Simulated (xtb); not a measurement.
Input for xtb:
```
$ xtb mol.xyz --gfn 2 --chrg 1 --vipea --json

# file mol.xyz
11

C      2.57107882     0.39812957     0.27643580
O      1.18896091     0.12638107     0.27170572
B      0.00093507    -0.00662441     0.00002942
O     -1.17715504    -0.21001889    -0.27133430
C     -2.58048468    -0.33149444    -0.27673172
H      2.72426115     1.46650936     0.43936468
H      3.02888197    -0.17135893     1.08740417
H      3.00306109     0.09881213    -0.67998314
H     -2.91391717    -0.73034551     0.68278765
H     -3.02319774     0.65128439    -0.44876934
H     -2.86177643    -1.01248767    -1.08214696
```

Question: Predict the vertical ionisation energy (with the method's empirical shift) from GFN2-xTB in xtb.

Answer: 15.06 eV

Question: What vertical electron affinity (with the method's empirical shift) does GFN2-xTB give?

Answer: 0.51 eV
